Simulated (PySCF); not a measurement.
Screening by computed properties: pick the candidate that meets the target.

Each SMILES stands for a single optimised conformer of the isolated species, non-relativistic unless stated. Electronic properties by PySCF.

Dipoles, sizes and rotational constants follow the conformer. The torsions of the flexible species, by atom-mapped SMILES:
- `[OH:1][SiH2:2][CH:3]([F:4])[F:5]`: O1–Si2–C3–F4 -56°, H–O1–Si2–C3 29°
- `[NH2:1][SiH2:2][n:3]1[cH:4][cH:5][cH:6][cH:7]1`: N1–Si2–N3–C4 -153°, H–N1–Si2–N3 46°, H–N1–Si2–N3 -174°
- `[F:1][CH:2]([F:3])[O:4][C:5]1=[CH:6][O:7][CH:8]=[CH:9][O:10]1`: F1–C2–O4–C5 156°, C2–O4–C5–C6 147°
- `[CH:1]#[C:2][CH2:3][C@@H:4]1[CH2:5][SiH2:6][SiH2:7]1`: C2–C3–C4–C5 61°
- `[O:1]=[C:2]([OH:3])[C@@H:4]1[CH2:5][O:6]1`: O1–C2–C4–C5 -143°, H–O3–C2–O1 -3°
- `[O:1]=[C:2]1[O:3][CH2:4][CH:5]=[C:6]1[O:7][CH:8]([F:9])[F:10]`: C5–C6–O7–C8 164°, C6–O7–C8–F9 169°
- `[CH2:1]=[C:2]1[CH2:3][N:4]([C:5]2=[CH:6][CH2:7]2)[SiH2:8]1`: C3–N4–C5–C6 180°
- `[OH:1][SiH2:2][O:3][SiH3:4]`: O1–Si2–O3–Si4 179°, H–O1–Si2–O3 3°

The conformers of `C1=C[SiH2]N(C2=CC2)C1` aren't listed.

(1) Wanted: HOMO–LUMO gap above 6.1 eV (PBE0/def2-SVPD) and dipole moment above 2.7 D (PBE0/def2-SVPD), at GFN2-xTB geometries. Which candidate meets both?
A. `N#C[C@H]1C=N1`
B. `c1n([SiH2]N)ccc1`
C. `Clc1cnsn1`
D. `O[SiH2]C(F)F`
E. `C1OC(OC(F)F)=COC=1`

(2) Wanted: HOMO energy between -7.7 eV and -7 eV (PBE0/def2-SVPD) and electronic spatial extent ⟨r²⟩ about the centre of nuclear charge above 700 bohr² (PBE0/def2-SVPD), at GFN2-xTB geometries. Which candidate meets both?
A. `n1c(cns1)Cl`
B. `N[SiH2]n1cccc1`
C. `O1[C@H](C(O)=O)C1`
D. `Cc1cc(F)ccc1C#[O+]`
E. `FC(OC1=CCOC1=O)F`
F. `C1[SiH2][SiH2][C@@H]1CC#C`
G. `O[SiH2]C(F)F`

(3) Wanted: static isotropic polarisability between 90 au and 96 au (PBE0/def2-SVPD) and lowest triplet excitation (Tamm–Dancoff) below 3.3 eV (TDA PBE0/def2-SVPD), at GFN2-xTB geometries. Which candidate meets both?
A. `C1=C[SiH2]N(C2=CC2)C1`
B. `C#CC[C@@H]1C[SiH2][SiH2]1`
C. `C=C1CN(C2=CC2)[SiH2]1`
D. `Clc1cnsn1`
E. `C(#[O+])c1c(cc(cc1)F)C`
F. `O[SiH2]C(F)F`
G. `N[SiH2]n1cccc1`

(4) Wanted: lowest singlet excitation above 7 eV (TDDFT PBE0/def2-SVPD) and smallest rotational constant above 1.5 GHz (GFN2-xTB), at GFN2-xTB geometries. Which candidate meets both?
A. `O[SiH2]C(F)F`
B. `CC1=C(C#[O+])C=CC(F)=C1`
C. `N#C[C@H]1C=N1`
D. `[SiH2]1[SiH2][C@H](CC#C)C1`
E. `O[SiH2]O[SiH3]`
F. `N[SiH2]N1C=CC=C1`

Results:

(1) A. Computed values:
```csv
species,HOMO–LUMO gap,dipole moment
C1OC(OC(F)F)=COC=1,5.63 eV,3.05 D
Clc1cnsn1,6.00 eV,0.83 D
c1n([SiH2]N)ccc1,6.29 eV,2.41 D
N#C[C@H]1C=N1,6.88 eV,4.34 D
O[SiH2]C(F)F,8.31 eV,1.39 D
```

(2) F. Computed values:
```csv
species,HOMO energy,electronic spatial extent ⟨r²⟩ about the centre of nuclear charge
Cc1cc(F)ccc1C#[O+],-12.83 eV,1459 bohr²
O[SiH2]C(F)F,-8.55 eV,535 bohr²
O1[C@H](C(O)=O)C1,-8.27 eV,510 bohr²
FC(OC1=CCOC1=O)F,-8.14 eV,1437 bohr²
n1c(cns1)Cl,-7.98 eV,775 bohr²
C1[SiH2][SiH2][C@@H]1CC#C,-7.51 eV,1194 bohr²
N[SiH2]n1cccc1,-6.13 eV,963 bohr²
```

(3) E. Computed values:
```csv
species,static isotropic polarisability,lowest triplet excitation (Tamm–Dancoff)
O[SiH2]C(F)F,44.3 au,6.53 eV
Clc1cnsn1,65.7 au,3.78 eV
N[SiH2]n1cccc1,83.9 au,4.22 eV
C(#[O+])c1c(cc(cc1)F)C,91.6 au,3.13 eV
C1=C[SiH2]N(C2=CC2)C1,99.4 au,4.02 eV
C=C1CN(C2=CC2)[SiH2]1,105.8 au,3.53 eV
C#CC[C@@H]1C[SiH2][SiH2]1,109.8 au,5.42 eV
```

(4) E. Computed values:
| species | lowest singlet excitation | smallest rotational constant |
| --- | --- | --- |
| CC1=C(C#[O+])C=CC(F)=C1 | 4.18 eV | 0.700 GHz |
| N#C[C@H]1C=N1 | 5.04 eV | 3.564 GHz |
| N[SiH2]N1C=CC=C1 | 5.41 eV | 1.244 GHz |
| [SiH2]1[SiH2][C@H](CC#C)C1 | 6.18 eV | 1.160 GHz |
| O[SiH2]C(F)F | 6.92 eV | 2.453 GHz |
| O[SiH2]O[SiH3] | 7.13 eV | 1.851 GHz |

Cost: 12 timed runs behind this (TDDFT PBE0/def2-SVPD; inputs of 7 to 17 atoms) took 8.3 s to 2.1 min of wall time each (median 40 s), on one thread of various AMD EPYC, Arm Neoverse and Intel Xeon processors. The hosts were shared with other jobs, which can slow a run.
